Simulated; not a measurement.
The nuclear charge of the dubnium ion Db+ is varied continuously with 104 electrons held in [Rn] 5f14 6d2 7s2. All-electron calculation, Dirac Kohn-Sham, BLYP, spin-unpolarised, spherical densities, point nucleus; open shells fill j = l - 1/2 first. Program: a radial shooting solver on a logarithmic mesh with Libxc functionals. By the Hellmann-Feynman theorem dE/dZ = E(electron-nucleus)/Z, the electronic potential at the nucleus.

| Z | E (hartree) | E(electron-nucleus)/Z (hartree) | HOMO | e(HOMO) (eV) | <r> HOMO (bohr) |
|---|---|---|---|---|---|
| 104 | -38780.5883 | -1003.64 | 6d3/2 | -2.274 | 2.731 |
| 104.5 | -39284.9528 | -1013.84 | 6d3/2 | -6.322 | 2.419 |
| 105 | -39794.4505 | -1024.17 | 6d3/2 | -11.044 | 2.225 |
| 105.5 | -40309.1454 | -1034.63 | 6d3/2 | -16.299 | 2.084 |
| 106 | -40829.1060 | -1045.23 | 6d3/2 | -22.008 | 1.974 |

The central difference of E at Z = 105 is -1024.193 hartree, to compare with the third column; the second derivative is -20.8 hartree.

Cost: 5 timed runs behind this took 0.31 to 0.33 s of wall time each (median 0.32 s), on one thread (processor not recorded).
